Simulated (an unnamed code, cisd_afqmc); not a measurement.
System: AlH$_{5}$, charge 0, singlet.
wB97X-D3(BJ)/def2-SVP geometry:
```
Al
H 1 1.5740
H 1 1.5740 2 133.31
H 1 1.6768 2 113.34 3 180.00
H 4 1.0832 1 74.63 2 90.00
H 4 1.0832 5 149.25 1 0.00
```
Charge 0, spin multiplicity 1.

Total energies in cc-pV(D+d)Z, 8 correlated electrons, 5 frozen orbitals. UHF or UKS for unpaired electrons; spin-orbit terms are left out. Cores are frozen in correlated methods. No relativity. The Monte Carlo rows (phaseless AFQMC, CISD trial, step 0.005/hartree) carry one-sigma bars that omit the constraint's bias. Outlying blocks are dropped, and bars are widened where a walk drifts. Over all cases where full CI ran beside it in this data, AFQMC minus full CI had a median of +0.1 mEh and passed +0.4 mEh in a tenth of the cases.

| method | program | energy (Eh) | minus AFQMC/CISD (mEh) |
|---|---|---|---|
| HF | unnamed code | -244.71515 | 154.2 ± 0.1 |
| MP2 | unnamed code | -244.83341 | 35.9 ± 0.1 |
| CCSD | unnamed code | -244.86599 | 3.4 ± 0.1 |
| CCSD(T) | unnamed code | -244.86872 | 0.6 ± 0.1 |
| AFQMC/CISD | cisd_afqmc | -244.8693 ± 0.0001 | 0.0 |

The unnamed code is an electronic-structure program.
